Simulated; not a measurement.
Values are calculated unless marked as measured or tabulated.
All-electron atom: the neodymium ion Nd+ in [Kr] 4d10 4f6 5s2 5p4 6s1 (not the ground configuration). Code: a radial shooting solver on a logarithmic mesh with Libxc functionals. Model: Dirac Kohn-Sham, BLYP, spin-unpolarised, spherical densities, finite nucleus; open shells fill j = l - 1/2 first; Fermi nuclear charge, rms radius 4.9123 fm.

Normalised radial functions P(r) = r R(r) (large component), r in bohr:

r	5s1/2	5p3/2
0.0008379	0.0311	0.0003
0.001136	0.0401	0.0006
0.001539	0.0513	0.0011
0.002103	0.0654	0.0020
0.00285	0.0817	0.0035
0.003862	0.1001	0.0061
0.005234	0.1193	0.0107
0.007094	0.1366	0.0182
0.009691	0.1473	0.0310
0.01313	0.1431	0.0504
0.0178	0.1150	0.0788
0.02412	0.0539	0.1167
0.03269	-0.0413	0.1595
0.04431	-0.1522	0.1933
0.06053	-0.2317	0.1905
0.08204	-0.2029	0.1173
0.1112	-0.0255	-0.0368
0.1507	0.2293	-0.2167
0.2042	0.3448	-0.2853
0.279	0.1101	-0.1065
0.3781	-0.3338	0.2403
0.5124	-0.5039	0.4371
0.6945	-0.0854	0.2049
0.9412	0.6012	-0.3382
1.286	0.9641	-0.7876
1.743	0.7903	-0.8332
2.362	0.3972	-0.5648
3.201	0.1207	-0.2533
4.338	0.0201	-0.0710
5.926	0.0014	-0.0103
8.032	0.0000	-0.0007
10.89	0.0000	0.0000

5s1/2: eigenvalue -45.519 eV, 4 radial nodes at r = 0.0290, 0.115, 0.302, 0.722 bohr, <r> = 1.49 bohr, 90 % of the charge inside 2.15 bohr. 5p3/2: eigenvalue -26.750 eV, 3 radial nodes at r = 0.104, 0.308, 0.786 bohr, <r> = 1.78 bohr, 90 % of the charge inside 2.62 bohr.

The calculation behind this took 0.19 s of wall time on one thread (processor not recorded).
